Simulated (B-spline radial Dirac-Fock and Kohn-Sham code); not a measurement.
## Ionisation of each subshell: V⁺

System: the V⁺ ion, [Ar] 3d4, inside a Watson sphere of charge -1 and radius 2.7 Å (a model of the Madelung potential; inside it an electron's potential energy is raised by 5.3 eV); nuclear rms radius 3.6002 fm (A = 51).

The run's input, task.json:

```json
{"items": [{
  "Z": 23,
  "q": 1,
  "cfg": [[1, 0, 2], [2, 0, 2], [2, 1, 6], [3, 0, 2], [3, 1, 6], [3, 2, 4]],
  "A": 51,
  "rrms": 3.6002,
  "watson": [-1, 2.7],
  "do": ["binding"]
}]}
```

Command: `python xray_run.py task.json out`

Calculated with a radial finite-basis atomic code, using Dirac-Fock ΔSCF + Breit + QED. No correlation. Energies are counted from the vacuum level.

All terms are in eV, carry their sign (relaxation lowers the binding energy) and add up to the binding energy; ⟨r⟩ is the mean radius of the orbital in the initial state.

```tsv
subshell	−ε (Koopmans)	relaxation	Breit	QED	binding energy	⟨r⟩ (bohr)
K	5520.4	-39.08	-5.22	-2.36	5473.7	0.066
L1	654.6	-17.13	-0.32	-0.22	636.9	0.306
L2	548.0	-18.49	-0.55	0.03	529.0	0.271
L3	540.8	-18.34	-0.34	0.02	522.1	0.274
M1	85.04	-4.55	-0.03	-0.03	80.43	0.957
M2	53.45	-4.05	-0.05	0.00	49.35	1.028
M3	52.57	-3.97	-0.03	0.00	48.57	1.036
M4,5	9.37	-2.13	0.01	0.00	7.25	1.502
```

For the deepest level, K (1s), the Breit terms make up -0.095 % of the binding energy, QED -0.043 % and orbital relaxation -0.714 %.

Spin-orbit splittings: 2p 6.91 eV, 3p 0.78 eV.
